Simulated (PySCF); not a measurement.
Predicted microwave data (PBE0-D3(BJ)/def2-SVP geometry optimisation, gas phase in PySCF 2.14.0) for one isomer of C9H16O:

| Property | Result |
| --- | --- |
| Rotational constants | A = 3094, B = 696.9, C = 630.2 MHz |
| Dipole components | \|μa\| = 0.11 D, \|μb\| = 2.25 D, \|μc\| = 1.02 D |
| Inertial defect | -86.64 u·Å² |
| κ | -0.95 |

**Question.** Which structure is it? (One computed conformer of each.)
A. `[CH3:1][CH2:2][CH2:3][C@:4]12[CH2:5][CH2:6][C@H:7]([CH2:8][CH2:9]1)[O:10]2` with C1–C2–C3–C4 180°, C2–C3–C4–C5 65°
B. `[CH3:1][CH2:2][O:3][C@H:4]1[CH2:5][CH2:6][CH2:7][C:8]12[CH2:9][CH2:10]2` with C1–C2–O3–C4 177°, C2–O3–C4–C5 81°, O3–C4–C5–C6 81°, C4–C5–C6–C7 44°, C5–C6–C7–C8 -34°, C6–C7–C8–C9 -131°
C. `[CH3:1][CH2:2][C:3](=[O:4])[C@@H:5]1[CH2:6][CH2:7][C@@H:8]([CH3:9])[CH2:10]1` with C1–C2–C3–O4 -11°, C2–C3–C5–C6 -75°, C3–C5–C6–C7 -134°, C5–C6–C7–C8 34°, C6–C7–C8–C9 -168°, C7–C8–C10–C5 35°

**Answer.** C. It is CCC(=O)[C@@H]1CC[C@@H](C)C1, a near-prolate asymmetric top, point group C1. The candidates at the same level (rigid rotor, commonest isotopes):

| SMILES | A (MHz) | B (MHz) | C (MHz) | μa (D) | μb (D) | μc (D) | Δ (u·Å²) | point group | rotor |
| --- | --- | --- | --- | --- | --- | --- | --- | --- | --- |
| CCC[C@]12CC[C@H](CC1)O2 | 2944 | 820.9 | 773.4 | 0.09 | 0.00 | 1.42 | -133.92 | Cs | near-prolate asymmetric top |
| CCO[C@H]1CCCC12CC2 | 1989 | 972.3 | 766.9 | 0.27 | 0.51 | 0.83 | -114.93 | C1 | asymmetric top |
| CCC(=O)[C@@H]1CC[C@@H](C)C1 | 3094 | 696.9 | 630.2 | 0.11 | 2.25 | 1.02 | -86.64 | C1 | near-prolate asymmetric top |

`CCC[C@]12CC[C@H](CC1)O2` has C 23 % too high; `CCO[C@H]1CCCC12CC2` has B 40 % too high. No structure here is proved a minimum.

Time and hardware: 3 timed runs behind this (PBE0-D3(BJ)/def2-SVP geometry optimisation; inputs of 26 atoms) took 2.1 to 2.6 min of wall time each, on one thread of Intel Xeon 6975P-C (where recorded). Some hosts were shared, so the times are rough.
